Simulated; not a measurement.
Reaction (ligand exchange at a Ga–N bond): `[F][Ga]([F])[NH][GaH2]` + `CN[SiH3]` → `C[N]([SiH3])[GaH2]` + `[NH2][Ga]([F])[F]`

Computed with an electronic-structure code on PBE0-D4/def2-TZVP structures; ΔE is electronic, products minus reactants. CCSD(T)/CBS adds triple-zeta CCSD(T) − MP2 to the extrapolated MP2 energy (def2 sets, frozen cores). Functionals use def2-TZVPP. For Ga outer-core shells are correlated without core-valence functions, which leaves a few kJ/mol of doubt a bond. Scalar relativity is left out up to krypton. One conformer a species, not always the lowest.

`[F][Ga]([F])[NH][GaH2]`:

```xyz
8

F     2.964   -0.530    0.964
Ga    1.341   -0.754    0.373
F     0.932   -2.411    0.031
N     0.177    0.599    0.131
Ga   -1.563    0.541   -0.475
H     0.551    1.508    0.369
H    -2.291    1.918   -0.560
H    -2.112   -0.870   -0.833
```

`CN[SiH3]`:

Z-matrix (Å, degrees):
```
C
N 1 1.447
H 1 1.093 2 109.5
H 1 1.094 2 110.9 3 -117.8
H 1 1.098 2 113.8 3 120.2
Si 2 1.716 1 123.0 3 -36.9
H 2 1.007 1 113.6 3 170.5
H 6 1.486 2 107.4 1 175.3
H 6 1.488 2 108.6 1 55.3
H 6 1.496 2 115.3 1 -64.3
```

`C[N]([SiH3])[GaH2]`:

Z-matrix (Å, degrees):
```
C
N 1 1.458
H 1 1.097 2 111.7
H 1 1.097 2 111.7 3 -120.3
H 1 1.093 2 111.1 3 119.9
Si 2 1.726 1 116.2 3 60.3
Ga 2 1.836 1 120.3 3 -119.6
H 6 1.492 2 111.2 1 -59.6
H 6 1.485 2 108.5 1 179.8
H 6 1.492 2 111.2 1 59.2
H 7 1.558 2 117.7 1 179.9
H 7 1.564 2 114.6 1 -0.1
```

`[NH2][Ga]([F])[F]`:

Z-matrix (Å, degrees):
```
N
Ga 1 1.790
H 1 1.006 2 121.0
H 1 1.006 2 121.0 3 -152.9
F 2 1.739 1 122.4 3 -15.2
F 2 1.739 1 122.4 3 168.4
```

```
       level  ΔE (kJ/mol)
CAM-B3LYP-D4          2.9
      B2PLYP          3.9
```

**Question.** What does CCSD(T)/CBS give? (Best estimate.)

**Answer.** The calculation gave: -0.1 kJ/mol. The listed levels differ from it by 3.0, 4.0 kJ/mol.

Largest T1 diagnostic among the species: 0.014.

The D4 term adds −5.2 kJ/mol with B3LYP and −2.8 kJ/mol with PBE0; it sums over pairs of atoms, weighted by their polarisabilities, and B3LYP, whose exchange is more repulsive, gets the larger term. Leaving LDA and LC-ωPBE aside and taking each functional with its dispersion term where it has one, the values, not all of them listed here, spread over 5.8 kJ/mol, from revPBE-D4 to BHLYP-D4. LDA lies −7.0 kJ/mol from PBE without D4.

CCSD(T)/CBS has its own doubt, a few kJ/mol and more with outer-core shells, so smaller differences from it don't rank the levels.

B3LYP here is the variant with VWN-RPA as its local correlation; programs differ in this.

Wall times of runs on species here (6 to 12 atoms): revPBE-D4/def2-TZVPP single point (4 runs), 1.9 to 3.7 s each on 2 to 4 threads; LC-wPBE/def2-TZVPP single point (2 runs), 2.6 to 3.5 s each on 4 threads; CAM-B3LYP-D4/def2-TZVPP single point (4 runs), 3.1 to 5.5 s each on 2 to 4 threads; BHLYP-D4/def2-TZVPP single point (4 runs), 2.7 to 4.6 s each on 2 to 4 threads; PBE0-D4/def2-TZVP relaxation (4 runs), 24 to 33 s each on 2 to 4 threads; PBE0-D4/def2-TZVP vibrational analysis (4 runs), 1.8 to 2.8 min each on 2 to 4 threads. The processor was Arm Neoverse V2 (where recorded). Some hosts were shared with other jobs. The program was a development build.
